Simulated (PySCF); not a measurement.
This PySCF input asks for the NMR shieldings of `[GeH2]1[Si@@]2(C=CCC2)CO[CH2]1`, C6H12GeOSi; the geometry comes from GFN2-xTB.

```python
import basis_set_exchange as bse
import numpy as np
from pyscf import gto, dft
from pyscf.prop import nmr

atoms = """
C    -2.586959   -0.545647   -0.515752
C    -1.397441   -0.932382   -0.959554
Si   -0.046839   -0.132971    0.065691
C    -1.310873    0.517088    1.338988
C    -2.663469    0.410275    0.631641
C     1.351572   -1.285273    0.728412
O     2.456066   -1.191456   -0.144514
C     2.980437    0.120090   -0.235828
Ge    1.523465    1.311063   -0.925488
H    -3.521994   -0.865357   -0.956731
H    -1.284899   -1.594772   -1.801765
H    -1.311929   -0.113504    2.226592
H    -1.127361    1.536224    1.670563
H    -2.953295    1.387047    0.231814
H    -3.453937    0.107677    1.322992
H     1.074727   -2.338549    0.739722
H     1.654215   -0.998349    1.745863
H     3.847093    0.043107   -0.891282
H     3.338327    0.448592    0.751250
H     1.768668    2.722743   -0.445575
H     1.655507    1.411295   -2.422809
"""
names = dict.fromkeys(["C", "Si", "O", "Ge", "H"], "pcSseg-1")
basis = {el: gto.basis.parse(bse.get_basis(n, elements=[el], fmt="nwchem")) for el, n in names.items()}
mol = gto.M(atom=atoms, basis=basis, charge=0, verbose=0)
mf = dft.RKS(mol, xc="PBE0")
mf.grids.level = 2
mf.grids.alignment = dft.numint.BLKSIZE   # the property module wants whole blocks of grid points
mf.conv_tol = 1e-9
mf.kernel()

calc = nmr.RKS(mf)   # GIAO
C = mf.mo_coeff
Co = C[:, mf.mo_occ > 0]
resp = mf.gen_response(singlet=True, hermi=2)
def vind(x):   # induced exchange potential for any number of trial vectors
    d = np.einsum("pi,xij,qj->xpq", C, 2 * x.reshape(-1, C.shape[1], Co.shape[1]), Co, optimize=True)
    return np.einsum("xpq,pi,qj->xij", resp(d - d.transpose(0, 2, 1)), C, Co, optimize=True).ravel()
mo1, _ = nmr.rhf.solve_mo1(calc, with_cphf=vind)
sigma = calc.kernel(mo1)
for i, s in enumerate(sigma):   # ppm
    print("%2d %-2s %9.2f" % (i, mol.atom_pure_symbol(i), np.trace(s) / 3))
```

Q: What does it print?

A: 
```
 0 C      23.73
 1 C      53.36
 2 Si    337.25
 3 C     178.37
 4 C     149.65
 5 C     119.82
 6 O     305.97
 7 C     120.14
 8 Ge   1616.02
 9 H      24.58
10 H      25.48
11 H      30.85
12 H      30.48
13 H      29.13
14 H      28.88
15 H      27.47
16 H      28.84
17 H      27.01
18 H      28.45
19 H      28.12
20 H      28.22
```

These numbers come from an equivalent density-fitted implementation of the same equations, which agrees with the script to about 0.01 ppm for H and up to a few tenths of a ppm for heavy atoms, so last digits may differ.

Relativistic effects, spin–orbit coupling among them, are left out; they matter for Ge and for the light atoms bonded to it.

Size and cost of the density-fitted run: 244 basis functions, 2.3 min wall time on 1 thread of an Arm Neoverse N1, shared host; peak memory 1.1 GiB.
